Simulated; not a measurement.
Task: Coulomb parameter of the 3d shell of the vanadium ion V3+ in the model configuration [Ar] 3d1 4p1, as a second difference U = [E(n + 1) + E(n - 1) - 2 E(n)] / (1)^2 with all orbitals relaxed. "Bare": the charge of the atom changes with n. "Screened": the 4p shell takes up the change at fixed total charge, which measures U(3d,3d) + U(4p,4p) - 2 U(3d,4p). Calculated with a radial shooting solver on a logarithmic mesh with Libxc functionals: Dirac Kohn-Sham, LDA (Slater exchange, Perdew-Wang correlation), spin-unpolarised, spherical densities, point nucleus; open shells are shared between the two j in proportion to 2j + 1. Estimate both.

Result: U(bare) = 18.028 eV, U(screened by 4p) = 5.170 eV.

Cost: 5 timed runs behind this needed 0.06 to 0.08 s of wall time each (median 0.06 s), on one thread (processor not recorded).
